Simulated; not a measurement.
Problem. All-electron atom: Md+ in [Rn] 5f13.5 7s0.5 (fractional occupations, a model configuration). Calculated with a radial shooting solver on a logarithmic mesh with Libxc functionals: Dirac Kohn-Sham, PBE, spin-unpolarised, spherical densities, finite nucleus; open shells are shared between the two j in proportion to 2j + 1; Fermi nuclear charge, rms radius 5.89 fm (estimated from 0.836 A^(1/3) + 0.57 fm). Some entries of the table are withheld. Estimate them.

| orbital | occ. | eigenvalue (Ry) | <r^2> (bohr^2) |
|---|---|---|---|
| 1s1/2 | 2 | -10713.73 | 0.0001990 |
| 2s1/2 | 2 | -2075.857 | 0.002882 |
| 2p1/2 | 2 | -2011.687 | 0.001934 |
| 2p3/2 | 4 | -1559.058 | 0.003088 |
| 3s1/2 | 2 | -539.1123 | 0.01874 |
| 3p1/2 | 2 | -508.9598 | 0.01663 |
| 3p3/2 | 4 | -402.1505 | 0.02264 |
| 3d3/2 | 4 | -354.6910 | 0.01678 |
| 3d5/2 | 6 | -334.3303 | 0.01835 |
| 4s1/2 | 2 | -144.5100 | 0.08529 |
| 4p1/2 | 2 | -130.3647 | 0.08393 |
| 4p3/2 | 4 | -101.2417 | 0.1094 |
| 4d3/2 | 4 | -78.92582 | 0.1062 |
| 4d5/2 | 6 | -73.78527 | 0.1139 |
| 4f5/2 | 6 | -44.37692 | (1) |
| 4f7/2 | 8 | -42.94045 | (2) |
| 5s1/2 | 2 | -33.41386 | 0.3470 |
| 5p1/2 | 2 | -27.51863 | 0.3686 |
| 5p3/2 | 4 | -19.91947 | 0.4816 |
| 5d3/2 | 4 | (3) | 0.5804 |
| 5d5/2 | 6 | (4) | 0.6272 |
| 6s1/2 | 2 | -4.82656 | 1.717 |
| 6p1/2 | 2 | -3.08685 | 2.167 |
| 6p3/2 | 4 | -1.97303 | 3.239 |
| 5f5/2 | 5.78571 | -0.77848 | (5) |
| 7s1/2 | 0.5 | -0.65637 | 14.33 |
| 5f7/2 | 7.71429 | -0.62504 | (6) |

Solution. 
(1) 4f5/2 <r^2> (bohr^2): 0.1025
(2) 4f7/2 <r^2> (bohr^2): 0.1060
(3) 5d3/2 eigenvalue (Ry): -11.29565
(4) 5d5/2 eigenvalue (Ry): -10.17745
(5) 5f5/2 <r^2> (bohr^2): 1.490
(6) 5f7/2 <r^2> (bohr^2): 1.672

Time and hardware: the calculation behind this needed 0.19 s on one thread (processor not recorded).
